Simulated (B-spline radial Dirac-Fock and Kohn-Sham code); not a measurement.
**No: non-radiative channels of the N4 vacancy**

System: the free nobelium atom, configuration [Rn] 5f14 7s2.

Input of the calculation (task.json; shells as n, l, electrons):

```json
{"items": [{
  "Z": 102,
  "q": 0,
  "cfg": [[1, 0, 2], [2, 0, 2], [2, 1, 6], [3, 0, 2], [3, 1, 6], [3, 2, 10], [4, 0, 2], [4, 1, 6], [4, 2, 10], [4, 3, 14], [5, 0, 2], [5, 1, 6], [5, 2, 10], [5, 3, 14], [6, 0, 2], [6, 1, 6], [7, 0, 2]],
  "A": 259,
  "rrms": 5.8989,
  "do": ["binding", "quiet", "decay"],
  "holes": ["K", "L1", "L2", "L3", "M1", "M2", "M3", "M4", "M5", "N1", "N2", "N3", "N4", "N5", "N6", "N7"]
}]}
```

Run with: `python xray_run.py task.json out`

These are calculated numbers from a radial atomic solver; the model is independent-particle radiative and Coulomb Auger rates from relativistic LDA hole-state orbitals, with Dirac-Fock energies. Kinetic energies are configuration averages from the vacuum level; the two-hole energies are estimated from single-hole states.

```tsv
transition	kinetic energy (eV)	width (meV)	share (%)
N4-N6O2	70.78	802	12.5
N4-N7O2	90.68	87.2	1.4
N4-N6O3	181.6	880	13.7
N4-N6O4	313.0	889	13.8
N4-N6O5	329.4	917	14.3
N4-N7O4	332.8	933	14.5
N4-N6P1	417.2	169	2.6
N4-N6P2	446.7	131	2.0
N4-N6P3	465.2	110	1.7
N4-N6O6	477.6	95.0	1.5
N4-N6O7	479.7	91.1	1.4
N4-O3O4	663.5	125	1.9
N4-O4O4	793.8	84.6	1.3
N4-O4O5	809.7	163	2.5
N4-O4O6	957.6	91.3	1.4
N4-O4O7	958.4	124	1.9
```

Coster-Kronig rates are the weakest part of this model and often come out 1.5 to 2.5 times too large. The listed channels hold 89 % of the non-radiative rate. Summed by principal shells, of 6.42 eV in all: NNO 77.4 %, NOO 14.2 %, NNP 7.2 %, NOP 0.9 %, NNQ 0.3 %.
